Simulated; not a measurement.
The numbers below are computed, except where a source is named.
Task: Species: neutral berkelium. Configuration: [Rn] 5f9 7s2. Level of theory: Dirac Kohn-Sham, PBE, spin-unpolarised, spherical densities, finite nucleus; open shells fill j = l - 1/2 first; Fermi nuclear charge, rms radius 5.82 fm (estimated from 0.836 A^(1/3) + 0.57 fm) (a radial shooting solver on a logarithmic mesh with Libxc functionals). Some entries of the table are withheld. Estimate them.

| orbital | occ. | eigenvalue (eV) | <1/r> (bohr^-1) | r(max) (bohr) |
|---|---|---|---|---|
| 1s1/2 | 2 | -131698.2 | 135.0 | 0.007361 |
| 2s1/2 | 2 | -25103.40 | 34.58 | (1) |
| 2p1/2 | 2 | -24283.80 | 34.60 | 0.03138 |
| 2p3/2 | 4 | -19287.71 | 24.24 | 0.04098 |
| 3s1/2 | 2 | -6442.159 | 12.50 | 0.1266 |
| 3p1/2 | 2 | -6060.723 | 12.43 | 0.1167 |
| 3p3/2 | 4 | -4893.645 | 9.677 | 0.1356 |
| 3d3/2 | 4 | (2) | (3) | 0.1038 |
| 3d5/2 | 6 | (4) | (5) | 0.1088 |
| 4s1/2 | 2 | -1689.922 | 5.367 | 0.2809 |
| 4p1/2 | 2 | -1513.663 | 5.261 | 0.2762 |
| 4p3/2 | 4 | -1201.330 | 4.319 | 0.3123 |
| 4d3/2 | 4 | -921.0661 | (6) | 0.2993 |
| 4d5/2 | 6 | -864.7230 | (7) | 0.3094 |
| 4f5/2 | 6 | -495.5926 | 3.713 | 0.2599 |
| 4f7/2 | 8 | -480.2643 | 3.644 | 0.2643 |
| 5s1/2 | 2 | -382.2643 | 2.419 | 0.5757 |
| 5p1/2 | 2 | (8) | 2.309 | 0.5888 |
| 5p3/2 | 4 | (9) | 1.951 | 0.6617 |
| 5d3/2 | 4 | -127.4443 | 1.730 | 0.7053 |
| 5d5/2 | 6 | -115.7688 | 1.658 | 0.7285 |
| 6s1/2 | 2 | -53.8034 | 1.006 | 1.216 |
| 6p1/2 | 2 | -32.9366 | 0.8881 | 1.321 |
| 6p3/2 | 4 | -20.8954 | 0.7290 | 1.535 |
| 5f5/2 | 6 | -4.0692 | 1.107 | 0.8903 |
| 7s1/2 | 2 | -3.9370 | 0.3133 | 3.348 |
| 5f7/2 | 3 | -2.6284 | 1.066 | 0.9093 |

Result: 
(1) 2s1/2 r(max) (bohr): 0.04472
(2) 3d3/2 eigenvalue (eV): -4288.482
(3) 3d3/2 <1/r> (bohr^-1): 9.581
(4) 3d5/2 eigenvalue (eV): -4059.130
(5) 3d5/2 <1/r> (bohr^-1): 9.059
(6) 4d3/2 <1/r> (bohr^-1): 4.144
(7) 4d5/2 <1/r> (bohr^-1): 3.960
(8) 5p1/2 eigenvalue (eV): -310.8382
(9) 5p3/2 eigenvalue (eV): -232.3620

Cost: the calculation behind this took 0.2 s of wall time on one thread of Arm Neoverse V2. The host was shared with other jobs.
